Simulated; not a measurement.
Species: Mt. Configuration: [Rn] 5f14 6d8 7s1 (a chosen configuration; the ground configuration is not known).

Method: Dirac Kohn-Sham, AM05, spin-unpolarised, spherical densities, finite nucleus; open shells fill j = l - 1/2 first; Fermi nuclear charge, rms radius 6.02 fm (estimated from 0.836 A^(1/3) + 0.57 fm); computed with a radial shooting solver on a logarithmic mesh with Libxc functionals.

Energy parts (eV):
| part | energy |
|---|---|
| total | -1195410.69 |
| kinetic | 1655562.16 |
| electron-nucleus | -3264395.54 |
| Hartree | 430980.49 |
| exchange-correlation | -17557.80 |

Orbitals (lengths in bohr, moments of r in powers of bohr):
| orbital | occ. | eigenvalue (eV) | <r^2> |
|---|---|---|---|
| 1s1/2 | 2 | -177662.5 | 0.0001554 |
| 2s1/2 | 2 | -35613.09 | 0.002216 |
| 2p1/2 | 2 | -34664.90 | 0.001443 |
| 2p3/2 | 4 | -25380.13 | 0.002592 |
| 3s1/2 | 2 | -9459.227 | 0.01458 |
| 3p1/2 | 2 | -8996.645 | 0.01277 |
| 3p3/2 | 4 | -6766.437 | 0.01874 |
| 3d3/2 | 4 | -6036.564 | 0.01375 |
| 3d5/2 | 6 | -5641.910 | 0.01528 |
| 4s1/2 | 2 | -2650.671 | 0.06573 |
| 4p1/2 | 2 | -2426.250 | 0.06392 |
| 4p3/2 | 4 | -1797.894 | 0.08833 |
| 4d3/2 | 4 | -1446.268 | 0.08427 |
| 4d5/2 | 6 | -1341.780 | 0.09132 |
| 4f5/2 | 6 | -879.0807 | 0.07907 |
| 4f7/2 | 8 | -848.6938 | 0.08219 |
| 5s1/2 | 2 | -662.0234 | 0.2571 |
| 5p1/2 | 2 | -563.2838 | 0.2681 |
| 5p3/2 | 4 | -386.9840 | 0.3689 |
| 5d3/2 | 4 | -242.7513 | 0.4232 |
| 5d5/2 | 6 | -217.4184 | 0.4606 |
| 5f5/2 | 6 | -50.1408 | 0.6929 |
| 5f7/2 | 8 | -45.2215 | 0.7301 |
| 6s1/2 | 2 | -109.3976 | 1.123 |
| 6p1/2 | 2 | -75.6304 | 1.313 |
| 6p3/2 | 4 | -42.2469 | 2.001 |
| 6d3/2 | 4 | -6.2722 | 4.417 |
| 6d5/2 | 4 | -4.1649 | 5.497 |
| 7s1/2 | 1 | -7.5532 | 8.548 |

The highest occupied level is 6d5/2 at -4.165 eV. The density falls to 0.001 e/bohr^3 at r = 4.52 bohr. The electron density at the nucleus is 2.666e+07 e/bohr^3. Summed over all electrons, <r^2> = 80.98 bohr^2, which gives a Langevin (diamagnetic) susceptibility term of -64.1 x 10^-6 cm^3/mol.

The calculation behind this took 0.28 s on one thread (processor not recorded).
